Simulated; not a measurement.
Reactions of CH₉AlN₂Si, SMILES `NC[SiH2][NH][AlH2]`.

Calculated with an electronic-structure code (gas phase, PBE0-D4/def2-TZVP geometries, no zero-point term in ΔE). CBS: MP2 limit from def2 TZ/QZ plus the TZ coupled-cluster correction, frozen cores. This one scheme is used for every species. Double bonds are as drawn, so ΔE can hold a change between cis and trans. Functionals use def2-TZVPP. For Ge outer-core shells are correlated without core-valence functions, which leaves a few kJ/mol of doubt a bond. Scalar relativity is left out up to krypton. One conformer a species, not always the lowest.

```
                                                                reaction  B2PLYP (eV)  ωB97X-V (eV)  PBE-D4 (eV)  HF/CBS(def2) (eV)
      `NC[SiH2][NH][AlH2]` + `CB[SiH3]` → `CB[SiH2][AlH2]` + `NC[SiH2]N`         0.97          0.92         0.69               1.11
     `NC[SiH2][NH][AlH2]` + `N=C(N)O` → `N=C(O)[NH][AlH2]` + `NC[SiH2]N`        -0.04         -0.05        -0.04              -0.03
`NC[SiH2][NH][AlH2]` + `[OH][GeH3]` → `NC[O][GeH3]` + `[AlH2][NH][SiH3]`         0.37          0.37         0.40               0.30
     `NC[SiH2][NH][AlH2]` + `C/C=C/N` → `C/C=C\[NH][AlH2]` + `NC[SiH2]N`         0.00          0.01        -0.02               0.06
               `NC[SiH2][NH][AlH2]` + `PS` → `NCSP` + `[AlH2][NH][SiH3]`         0.16          0.17         0.09               0.22
`NC[SiH2][NH][AlH2]` + `C[SiH](O)F` → `C[SiH](F)[O][AlH2]` + `NC[SiH2]N`        -0.66         -0.64        -0.56              -0.77
         `NC[SiH2][NH][AlH2]` + GeH₄ → `[AlH2][NH][SiH2][GeH3]` + CH₃NH₂        -0.24         -0.21        -0.31              -0.19
   `NC[SiH2][NH][AlH2]` + `N[SiH2]F` → `F[SiH2][NH][AlH2]` + `NC[SiH2]N`         0.00         -0.01         0.00               0.00
     `NC[SiH2][NH][AlH2]` + `O[SiH2]F` → `O[SiH](F)[AlH2]` + `NC[SiH2]N`         1.31          1.21         1.07               1.36
```

Give the CCSD(T)/CBS values in the same order. (An estimate is asked.)

Computed: 0.93, -0.05, 0.44, 0.00, 0.18, -0.63, -0.25, 0.00, 1.29 eV.

Largest T1 diagnostic: 0.014, for `CB[SiH2][AlH2]`.

Wall-clock times of runs on species here (5 to 14 atoms): PBE-D4/def2-TZVPP single point (22 runs), 0.4 to 4.3 s each; PBE0-D4/def2-TZVPP single point (22 runs), 0.4 to 5.5 s each; wB97X-V/def2-TZVPP single point (22 runs), 1 to 15 s each; PBE0-D4/def2-TZVP relaxation (22 runs), 2.2 s to 3.1 min each; CCSD(T)/def2-TZVPP single point (22 runs), 2.5 s to 16 min each; PBE0-D4/def2-TZVP vibrational analysis (16 runs), 11 s to 4.4 min each. They ran on 2 to 4 threads of various Arm Neoverse and Intel Xeon processors (where recorded). Some hosts were shared, so the times are rough. The program was a development build.
